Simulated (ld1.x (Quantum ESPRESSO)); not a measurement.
# Ga: PAW pseudisation with PW91, scalar-relativistic reference atom.

ld1.x (Quantum ESPRESSO) 7.5 was run on this input:

```
&input
   title='Ga', zed=31., rel=1, dft='PW91', iswitch=3,
   config='[Ar] 3d10 4s2 4p1',
   nld=2, rlderiv=2.85, eminld=-3.0, emaxld=5.0, deld=0.02
 /
 &inputp
   pseudotype=3, lpaw=.true., tm=.true., lloc=-1, rcloc=2.00,
   nlcc=.true., new_core_ps=.true., rcore=2.10,
   which_augfun='PSQ', rmatch_augfun_nc=.true.,
   file_pseudopw='Ga.UPF', file_wfcaegen='ae.wfc', file_wfcncgen='nc.wfc', file_beta='beta', file_chi='chi', file_wfcusgen='us.wfc'
 /
4
4S  1  0   2.00   0.00  1.75  2.25  0.0
4S  1  0   0.00   4.45  1.75  2.25  0.0
4P  2  1   1.00   0.00  2.20  2.60  0.0
4P  2  1   0.00   0.15  2.20  2.60  0.0
 &test
   configts(1)='4s2 4p1'
 /
```

Command:

```bash
ld1.x < Ga.in > Ga.out
```

The program printed (shortened: banner, matrices, multipoles, cross overlaps and the repeated all-electron block are left out):

```
Program LD1 v.7.5
     --------------------------- All-electron run ----------------------------

     Ga
     scalar relativistic calculation

     atomic number is 31.00
     dft =PW91   lsd =0 sic =0 latt =0  beta=0.20 tr2=1.0E-14
     Exchange-correlation= PW91
                           (   1   4   2   2   0   0   0)
     mesh =1205 r(mesh) = 101.09016 a.u. xmin = -7.00 dx = 0.01250
     1 Ry =  13.60569312 eV, c = 137.03599908

     n l     nl                  e(Ry)          e(Ha)          e(eV)
     1 0     1S 1( 2.00)      -752.0354      -376.0177    -10231.9624
     2 0     2S 1( 2.00)       -92.7987       -46.3994     -1262.5910
     2 1     2P 1( 6.00)       -80.7975       -40.3988     -1099.3062
     3 0     3S 1( 2.00)       -10.8867        -5.4433      -148.1207
     3 1     3P 1( 6.00)        -7.2698        -3.6349       -98.9107
     3 2     3D 1(10.00)        -1.4138        -0.7069       -19.2360
     4 0     4S 1( 2.00)        -0.6631        -0.3316        -9.0221
     4 1     4P 1( 1.00)        -0.1925        -0.0962        -2.6188

     final scf error:  7.9E-16 reached in  29 iterations

     Etot =   -3888.781484 Ry,   -1944.390742 Ha,  -52909.567497 eV

     Ekin =    3954.825603 Ry,    1977.412802 Ha,   53808.143515 eV
     Encl =   -9370.485331 Ry,   -4685.242666 Ha, -127491.947829 eV
     Eh   =    1678.741281 Ry,     839.370641 Ha,   22840.438705 eV
     Exc  =    -151.863038 Ry,     -75.931519 Ha,   -2066.201887 eV

     normalization and overlap integrals

     s(1S/1S) =  1.000000  <r> =   0.0486  <r2> =    0.0032  r(max) =   0.0319
     s(2S/2S) =  1.000000  <r> =   0.2178  <r2> =    0.0560  r(max) =   0.1833
     s(2P/2P) =  1.000000  <r> =   0.1907  <r2> =    0.0446  r(max) =   0.1464
     s(3S/3S) =  1.000000  <r> =   0.6518  <r2> =    0.4907  r(max) =   0.5647
     s(3P/3P) =  1.000000  <r> =   0.6791  <r2> =    0.5442  r(max) =   0.5647
     s(3D/3D) =  1.000000  <r> =   0.8105  <r2> =    0.8629  r(max) =   0.5305
     s(4S/4S) =  1.000000  <r> =   2.3362  <r2> =    6.3538  r(max) =   1.8984
     s(4P/4P) =  1.000000  <r> =   3.4225  <r2> =   14.2528  r(max) =   2.5307

     ------------------------ End of All-electron run ------------------------

     --------------------- Generating PAW atomic setup --------------------

      Generating local potential from pseudized AE potential:
      Matching radius rcloc =   2.0000

      Local pseudo, rcloc= 1.996 Estimated cut-off energy=     6.10 Ry

      Computing core charge for nlcc:

       r > 2.12 : true rho core
      Core charge pseudized with two Bessel functions
      Integrated core pseudo-charge :   2.77
      Wfc-us  4S rcutus= 2.261  Estimated cut-off energy=     9.14 Ry
      Wfc-us  4S rcutus= 2.261  Estimated cut-off energy=    22.11 Ry
      Wfc-us  4P rcutus= 2.627  Estimated cut-off energy=    10.89 Ry
      Wfc-us  4P rcutus= 2.627  Estimated cut-off energy=    11.61 Ry

     Required augmentation: PSQ   radius:    2.600000

     Q pseudized with Bessel functions
     Expected ecutrho=      64.8150 due to l1=  0   l2=  1

     Estimated PAW energy = -154.179670 Ryd

     ------------------- End of pseudopotential generation -------------------

     Computing logarithmic derivative in   2.84990
     Message from routine run_pseudo:
     Warning: convergence not achieved
     Computing logarithmic derivative in   2.84990
     Computing the partial wave expansion
     R is outside the sphere for l=    0 j= 0.00
     R is outside the sphere for l=    0 j= 0.00
     R is outside the sphere for l=    1 j= 0.00
     R is outside the sphere for l=    1 j= 0.00

     ---------------------- Testing the pseudopotential ----------------------

     Ga
     scalar relativistic calculation

     atomic number is 31.00   valence charge is  3.00
     dft = SLA  PW   GGX  GGC   lsd =0 sic =0 latt =0  beta=0.20 tr2=1.0E-14
     mesh =1205 r(mesh) = 101.09016 xmin = -7.00 dx = 0.01250

     n l     nl             e AE (Ry)        e PS (Ry)    De AE-PS (Ry)
     1 0     4S   1( 2.00)       -0.66311       -0.66311        0.00000
     2 1     4P   1( 1.00)       -0.19248       -0.19248        0.00000

     eps = 1.4E-12  iter =201

     Etot =   -3888.781484 Ry,   -1944.390742 Ha,  -52909.567497 eV
     Etotps =  -154.179673 Ry,     -77.089836 Ha,   -2097.721312 eV

     Ekin =       9.557647 Ry,       4.778823 Ha,     130.038406 eV
     Encl =     -14.938976 Ry,      -7.469488 Ha,    -203.255120 eV
     Ehrt =       3.064693 Ry,       1.532347 Ha,      41.697278 eV
     Ecxc =    -151.863037 Ry,     -75.931518 Ha,   -2066.201876 eV
     (Ecc =      -2.300180 Ry,      -1.150090 Ha,     -31.295541 eV)

     ---------------------- End of pseudopotential test ----------------------
```

Generation and configuration tests took about 3.8 s on one core of a shared server CPU.
